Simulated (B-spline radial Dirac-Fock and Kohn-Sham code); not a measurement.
# Binding energies of Pd³⁺

System: Pd³⁺, [Kr] 4d7, inside a Watson sphere of charge -3 and radius 2.2 Å (a model of the Madelung potential; inside it an electron's potential energy is raised by 19.6 eV); nuclear rms radius 4.5318 fm (A = 106).

These are calculated numbers from a radial finite-basis atomic code; the model is multi-electron Dirac-Fock with separately optimised hole states, Breit and Lamb-shift corrections added in first order. The model has no electron correlation. Energies are counted from the vacuum level. Subshells whose hole state is unreliable or did not converge are left out.

All terms are in eV, carry their sign (relaxation lowers the binding energy) and add up to the binding energy; ⟨r⟩ is the mean radius of the orbital in the initial state.

```
  subshell  −ε (Koopmans)  relaxation   Breit  self-energy  vacuum polarisation  binding energy  ⟨r⟩ (bohr)
    K (1s)        24516.1      -60.51  -48.64       -27.94                 3.46         24382.4       0.032
   L1 (2s)         3682.1      -31.24   -4.30        -3.32                 0.38          3643.6       0.138
L2 (2p1/2)         3405.9      -34.40   -7.32         0.27                -0.01          3364.4       0.117
L3 (2p3/2)         3245.7      -33.46   -4.84        -0.04                -0.02          3207.3       0.122
   M1 (3s)          718.5      -11.87   -0.57        -0.64                 0.07           705.5       0.377
M2 (3p1/2)          608.2      -12.21   -1.04         0.05                 0.00           595.0       0.370
M3 (3p3/2)          579.3      -11.84   -0.60         0.00                -0.01           566.9       0.380
M5 (3d5/2)          380.1      -13.01   -0.08         0.04                 0.00           367.0       0.358
   N1 (4s)          126.6       -2.77   -0.08        -0.12                 0.01           123.7       0.944
N2 (4p1/2)          89.66       -2.44   -0.14         0.01                 0.00           87.08       1.011
N3 (4p3/2)          84.85       -2.29   -0.07         0.00                 0.00           82.49       1.037
 N4,5 (4d)          29.46       -1.43    0.01         0.01                 0.00           28.05       1.305
```

For the deepest level, K (1s), the Breit terms make up -0.200 % of the binding energy, QED -0.100 % and orbital relaxation -0.248 %.

Spin-orbit splittings: 2p 157.1 eV, 3p 28.10 eV, 4p 4.59 eV.
